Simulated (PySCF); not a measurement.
Relaxed structures of C2H3NSi, singlet (PBE0-D4/def2-TZVP; forces vanish, vibrations not checked; lower isomers may exist, and structures with a doubtful reference or unclear bonds are left out; Å). Computed with PySCF 2.14 with density fitting (its default auxiliary sets; JK sets also for MP2 and CCSD(T)) (basis: def2-TZVPP); correlated methods freeze the cores.

Rank them by CCSD(T) energy, lowest first, and give each one's height above the lowest. Links in brackets join atoms within 1.22 times the sum of their covalent radii (1.1 for two metals). (An estimate is asked for; the value comes from the calculation.)
A.
C₂H₃NSi (C#CN=[SiH2])
```
7
angstrom
C 0.9627 1.7951 -0.9736
C 0.6707 0.7484 -0.4380
N 0.4211 -0.3875 0.1352
Si -0.7364 -1.3059 0.7143
H 1.2166 2.7133 -1.4431
H -2.1867 -0.9932 0.7404
H -0.3535 -2.6055 1.2892
```
B.
C₂H₃NSi ([CH2][C][N][SiH])
```
7
angstrom
C 1.4040 1.4438 -0.9959
C 0.6256 0.5857 -0.3831
N -0.0777 -0.2078 0.1784
Si -1.2669 -1.1433 0.9538
H 1.0227 2.4118 -1.2920
H 2.4334 1.1891 -1.2096
H -0.3194 -2.3219 1.1627
```
C.
C₂H₃NSi (N=C=C=[SiH2])
```
7
angstrom
C -0.1078 -0.0008 0.0149
C 0.2613 1.0826 -0.5492
N 0.4973 2.1552 -1.0912
Si -0.5638 -1.4237 0.7508
H 1.4624 2.3714 -1.3154
H -1.9660 -1.7509 1.0830
H 0.3984 -2.4781 1.1338
```

The calculation gives: B (0.0 kJ/mol), C (88.9 kJ/mol), A (97.2 kJ/mol). Heights count from the lowest.

No T1 diagnostic of these runs exceeds 0.020. The restricted Hartree–Fock reference is unstable towards an unrestricted one at one or more of these structures.

For scale, one of the runs: CCSD(T)/def2-TZVPP, 177 basis functions, launched by `OMP_NUM_THREADS=2 python run.py`. Time: 3.2 min of wall clock on 2 CPU threads of an AMD EPYC 7B13; the host was shared. Peak host memory: 1.6 GiB.
